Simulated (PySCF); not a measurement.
**Electron correlation in At+ (astatine, charge +1)**

[Xe] 4f14 5d10 6s2 6p4, high-spin 3P determinant. All numbers are calculated (PySCF 2.14, scalar relativity through the core potential, in cc-pVTZ-PP with ECP60MDF (5s4p3d1f, 39 functions)). Frozen: 5s2 5p6 5d10; 6 electrons correlated.

MP2 pair energies summed by pair of shells (mhartree):

```tsv
pair	energy	share (%)
6p-6p	-35.04	47.5
6s-6p	-33.14	44.9
6s-6s	-5.61	7.6
```

Total MP2 correlation energy: -73.78 mhartree.

Same-spin part -16.99 and opposite-spin part -56.79 mhartree; SCS-MP2 scales them by 1/3 and 6/5 to -73.81 mhartree.

```json
{"level": "CCSD", "correlation energy (mhartree)": "-88.14"}
{"level": "(T)", "correlation energy (mhartree)": "-2.05"}
{"level": "CCSD(T)", "correlation energy (mhartree)": "-90.19"}
```

Diagnostics: T1 = 0.0059, D1 = 0.0166, largest double amplitude 0.046.

Question: Is a single reference adequate?

Answer: Yes, within this model without spin-orbit coupling: T1 lies below 0.03 and no double amplitude reaches 0.07.

Spin-orbit coupling is strong in this species, so the high-spin LS determinant is a model state.

Run times: of two timed runs behind this, the shorter took 0.01 s of wall time and the longer 0.36 s, on one thread of Arm Neoverse V2. The hosts were shared, so the times are rough. Work shared with other runs, such as the integrals, isn't counted.
